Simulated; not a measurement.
Program: an electronic-structure code.

input.yaml

```yaml
crystal:
  periodic: [false, false, false]
  atoms:
    - { symbol: O, position_ang: [0.502316, 1.127694, -0.443419] }
    - { symbol: C, position_ang: [0.001517, -0.015622, -0.012063] }
    - { symbol: O, position_ang: [0.480706, -0.286481, 1.188375] }
    - { symbol: Se, position_ang: [-1.163272, -1.052645, -0.926166] }
    - { symbol: H, position_ang: [0.12896, 1.293122, -1.324648] }
    - { symbol: H, position_ang: [0.091972, -1.130268, 1.471622] }
basis:
  gaussian: { orbitals: def2-SVP }
hamiltonian:
  xc: b3lyp
neb:
  order_check: false
  images: 0
  f_tol: 0.5
  max_iterations: 8
  final_atoms:
    - { symbol: O, position_ang: [0.46997683, 0.90628187, -0.24099532] }
    - { symbol: C, position_ang: [-0.18167229, -0.24747725, -0.07426483] }
    - { symbol: O, position_ang: [0.10188664, -0.79483927, 1.09384587] }
    - { symbol: Se, position_ang: [-1.29896435, -0.96069, -1.28399738] }
    - { symbol: H, position_ang: [0.22103523, 1.25720351, -1.11347273] }
    - { symbol: H, position_ang: [0.72993694, -0.22467887, 1.57258538] }
  initial_path:
    images:
      - { positions_ang: [[0.502316, 1.127694, -0.443419], [0.001517, -0.015622, -0.012063], [0.480706, -0.286481, 1.188375], [-1.163272, -1.052645, -0.926166], [0.12896, 1.293122, -1.324648], [0.091972, -1.130268, 1.471622]] }
      - { positions_ang: [[0.49734858, 1.08647838, -0.44943643], [-0.06630161, -0.0276242, 0.01195936], [0.32654521, -0.32931471, 1.24472873], [-1.20237194, -0.99439362, -1.00557247], [0.17625278, 1.30075887, -1.36869197], [0.31072598, -1.10010473, 1.52071378]] }
      - { positions_ang: [[0.49238116, 1.04526277, -0.45545385], [-0.13412022, -0.0396264, 0.03598171], [0.17238442, -0.37214842, 1.30108245], [-1.24147188, -0.93614223, -1.08497893], [0.22354555, 1.30839575, -1.41273594], [0.52947997, -1.06994147, 1.56980556]] }
      - { positions_ang: [[0.48741375, 1.00404715, -0.46147128], [-0.20193884, -0.0516286, 0.06000407], [0.01822363, -0.41498213, 1.35743618], [-1.28057182, -0.87789085, -1.1643854], [0.27083833, 1.31603262, -1.45677991], [0.74823395, -1.0397782, 1.61889734]] }
      - { positions_ang: [[0.48160144, 0.97145873, -0.38797929], [-0.19518332, -0.11691148, 0.01524777], [0.0461113, -0.54160118, 1.26957274], [-1.28670266, -0.90549056, -1.20425606], [0.2542373, 1.29642292, -1.34234418], [0.74213495, -0.76807842, 1.60346002]] }
      - { positions_ang: [[0.47578914, 0.9388703, -0.3144873], [-0.1884278, -0.18219436, -0.02950853], [0.07399897, -0.66822022, 1.18170931], [-1.29283351, -0.93309028, -1.24412672], [0.23763626, 1.27681321, -1.22790846], [0.73603594, -0.49637865, 1.5880227]] }
      - { positions_ang: [[0.46997683, 0.90628187, -0.24099532], [-0.18167229, -0.24747725, -0.07426483], [0.10188664, -0.79483927, 1.09384587], [-1.29896435, -0.96069, -1.28399738], [0.22103523, 1.25720351, -1.11347273], [0.72993694, -0.22467887, 1.57258538]] }
```

Command:

```bash
$ dft run input.yaml --threads 1 --pin off --max-ram 2048MiB --backend cpu --events-out ev --progress --plain --runs-dir out
```

Task: Does this input run?

Result: The program refused the input.

```
Error: 2 input errors — fix all and re-run
  1. invalid value for `neb.images`: must be ≥ 1; got 0
  2. invalid value for `neb.initial_path`: its number of entries is 7 where neb.images is 0 — a listed band holds both endpoints and every movable image in path order, neb.images + 2 = 2 entries, and is never re-spaced: set neb.images to 5, or list 2 entries
```

The B3LYP/def2-SVP path search behind this (6 atoms in its input) lasted 0.03 s of wall time on one thread of Arm Neoverse V1. The host was shared, so the time is rough. The program was a development build.
